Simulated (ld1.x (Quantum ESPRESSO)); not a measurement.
**At TM: all-electron and pseudo phase curves**

| Item | Value |
| --- | --- |
| Element | astatine (At) |
| Generator | ld1.x (Quantum ESPRESSO) 7.5 |
| Type | norm-conserving Troullier–Martins (Kleinman–Bylander form) |
| Functional | LDA (PZ) |
| Relativity | scalar-relativistic |
| Frozen core | [Xe] 4f14 |
| Valence charge | 17 |
| Reference configuration | 5d10 6s2 6p3 (charge +2) |
| Partial waves | 6s (bound): rc 1.40 bohr; 5d (bound): rc 1.35 bohr; 6p (bound): rc 2.10 bohr |
| Local potential | the p channel |
| Core correction | a·sin(br)/r model core inside 0.75 bohr |

The phase is arctan(r·u′/u) with u = r·R(r), unwrapped; energies in Ry, scanned from -6 to 5 Ry. A pole is an energy at which the radial function vanishes at the test radius. The pseudo phase is shifted by a multiple of π to meet the all-electron one at the reference energy, and phase errors are pseudo minus all-electron; the curves can meet again beyond the range given. Levels narrower than the energy grid can be missing from the lists of poles.

| channel | radius (bohr) | reference energy (Ry) | poles, all-electron | poles, pseudo | unbroken range about the reference energy with phases within 0.05 rad | phase error 1 Ry above the reference energy (rad) |
| --- | --- | --- | --- | --- | --- | --- |
| s | 2.31 | -2.76 | -1.20 | -1.25 | below 0.9 | -0.003 |
| p | 2.31 | -1.72 | 1.06 | 0.89 | below 2.8 | -0.005 |
| d | 2.31 | -4.32 | -4.18, 4.51 | -4.17 | below -1.6 | +0.010 |

Phases in the p channel:

| E (Ry) | all-electron | pseudo |
| --- | --- | --- |
| -6.00 | 1.335 | 1.332 |
| -5.74 | 1.325 | 1.322 |
| -5.48 | 1.314 | 1.311 |
| -5.22 | 1.301 | 1.298 |
| -4.96 | 1.287 | 1.283 |
| -4.70 | 1.270 | 1.266 |
| -4.44 | 1.249 | 1.246 |
| -4.18 | 1.225 | 1.221 |
| -3.92 | 1.195 | 1.191 |
| -3.66 | 1.157 | 1.152 |
| -3.40 | 1.107 | 1.103 |
| -3.14 | 1.040 | 1.035 |
| -2.88 | 0.944 | 0.939 |
| -2.62 | 0.799 | 0.794 |
| -2.36 | 0.567 | 0.563 |
| -2.10 | 0.199 | 0.196 |
| -1.84 | -0.284 | -0.285 |
| -1.58 | -0.710 | -0.711 |
| -1.32 | -0.991 | -0.992 |
| -1.06 | -1.165 | -1.168 |
| -0.80 | -1.278 | -1.282 |
| -0.54 | -1.356 | -1.361 |
| -0.28 | -1.413 | -1.420 |
| -0.02 | -1.457 | -1.465 |
| 0.24 | -1.492 | -1.501 |
| 0.50 | -1.521 | -1.532 |
| 0.76 | -1.546 | -1.558 |
| 1.02 | -1.568 | -1.582 |
| 1.28 | -1.587 | -1.604 |
| 1.54 | -1.605 | -1.625 |
| 1.80 | -1.622 | -1.645 |
| 2.06 | -1.638 | -1.666 |
| 2.32 | -1.654 | -1.688 |
| 2.58 | -1.670 | -1.711 |
| 2.84 | -1.687 | -1.737 |
| 3.10 | -1.704 | -1.766 |
| 3.36 | -1.723 | -1.803 |
| 3.62 | -1.743 | -1.848 |
| 3.88 | -1.765 | -1.909 |
| 4.14 | -1.791 | -1.996 |
| 4.40 | -1.821 | -2.131 |
| 4.66 | -1.858 | -2.362 |
| 4.92 | -1.904 | -2.783 |

The calculation behind this took 2.1 s of wall time on one thread (processor not recorded).
